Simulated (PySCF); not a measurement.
Predicted microwave data (CAM-B3LYP/def2-SVPD in PySCF (dipole) on a GFN2-xTB geometry, gas phase) for one isomer of C7H5Cl:

```
Rotational constants : A = 3812, B = 835.3, C = 688.1 MHz
Dipole components    : |μa| = 1.87 D, |μb| = 1.25 D, |μc| = 0.00 D
Inertial defect      : -3.17 u·Å²
κ                    : -0.91
```

Problem. Which candidate fits, each taken in the one conformer that was computed?
A. `C=CC#CC#CCCl`
B. `Clc1ccc2c(c1)C2`
C. `C#C/C=C(\Cl)C#CC`

Solution. C. It is C#C/C=C(\Cl)C#CC, a near-prolate asymmetric top. The candidates at the same level (rigid rotor, commonest isotopes):

```json
{"SMILES": "C=CC#CC#CCCl", "A (MHz)": "11079", "B (MHz)": "428.1", "C (MHz)": "413.3", "μa (D)": "1.71", "μb (D)": "1.51", "μc (D)": "0.00", "Δ (u·Å²)": "-3.24", "point group": "Cs", "rotor": "near-prolate asymmetric top"}
{"SMILES": "Clc1ccc2c(c1)C2", "A (MHz)": "4922", "B (MHz)": "1180", "C (MHz)": "957.9", "μa (D)": "1.97", "μb (D)": "0.18", "μc (D)": "0.00", "Δ (u·Å²)": "-3.33", "point group": "Cs", "rotor": "asymmetric top"}
{"SMILES": "C#C/C=C(\\Cl)C#CC", "A (MHz)": "3812", "B (MHz)": "835.3", "C (MHz)": "688.1", "μa (D)": "1.87", "μb (D)": "1.25", "μc (D)": "0.00", "Δ (u·Å²)": "-3.17", "point group": "–", "rotor": "near-prolate asymmetric top"}
```

`C=CC#CC#CCCl` has A 191 % too high; `Clc1ccc2c(c1)C2` has B 41 % too high. No structure here is proved a minimum.

Time and hardware: 3 timed runs behind this (TDDFT CAM-B3LYP/def2-SVPD; inputs of 13 atoms) took 37 to 66 s of wall time each, on one thread (processor not recorded).
